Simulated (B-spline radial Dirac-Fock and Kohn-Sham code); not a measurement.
Compton profile of No⁸⁺

System: nobelium as No⁸⁺, configuration [Rn] 5f8.

The computed values come from a radial finite-basis atomic code: the impulse approximation on Dirac-Fock orbitals of the configuration average with a finite nucleus. pz is in atomic units of momentum; subshell profiles are per electron, for a selection of subshells; open shells are spread over both j values by their weights.

```
 pz   J total   J 2s1/2   J 4d5/2   J 5s1/2   J 6p3/2
  0     8.074    0.0227    0.0515     0.189     0.301
0.2     8.043    0.0227    0.0515     0.187     0.301
0.3     8.003    0.0227    0.0515     0.185     0.301
0.4     7.944    0.0227    0.0515     0.183     0.299
0.5     7.866    0.0227    0.0515     0.179     0.295
0.6     7.767    0.0227    0.0515     0.175     0.289
0.8     7.510    0.0227    0.0515     0.166     0.268
  1     7.183    0.0226    0.0515     0.154     0.235
1.2     6.815    0.0226    0.0515     0.141     0.194
1.4     6.438    0.0226    0.0515     0.127     0.150
1.6     6.083    0.0226    0.0515     0.113     0.109
1.8     5.767    0.0225    0.0515    0.0991    0.0756
  2     5.492    0.0225    0.0515    0.0858    0.0515
2.5     4.937    0.0224    0.0514    0.0575    0.0251
  3     4.438    0.0222    0.0512    0.0382    0.0222
  4     3.427    0.0219    0.0500    0.0231    0.0169
  5     2.637    0.0215    0.0472    0.0219   0.00711
  7     1.860    0.0204    0.0365    0.0151   0.00250
 10     1.239    0.0183    0.0168   0.00370   0.00136
 15    0.6336    0.0140   0.00314   0.00248  0.000279
 20    0.3673   0.00986   0.00225  0.000722  0.000206
 30    0.1517   0.00389   0.00131  0.000280  2.69e-05
 40   0.07473   0.00135  0.000423  0.000143  1.95e-05
 60   0.02512  0.000526  3.96e-05  1.35e-05  8.88e-06
100  0.006321  0.000394    < 1e-6  7.52e-06    < 1e-6
```

J(0) = 8.074. The 6p3/2 subshell gives the largest part, 15 %.

Mean momentum ⟨p⟩ by subshell (a.u.): 1s1/2 138, 2s1/2 48.9, 2p1/2 62.8, 2p3/2 46.7, 3s1/2 23.7, 3p1/2 28.1, 3p3/2 23.3, 3d3/2 28.0, 3d5/2 26.7, 4s1/2 12.8, 4p1/2 14.4, 4p3/2 12.4, 4d3/2 14.1, 4d5/2 13.5, 4f5/2 15.0, 4f7/2 14.7, 5s1/2 6.69, 5p1/2 7.23, 5p3/2 6.32, 5d3/2 6.57, 5d5/2 6.32, 5f5/2 5.84, 5f7/2 5.73, 6s1/2 3.19, 6p1/2 3.34, 6p3/2 2.89.
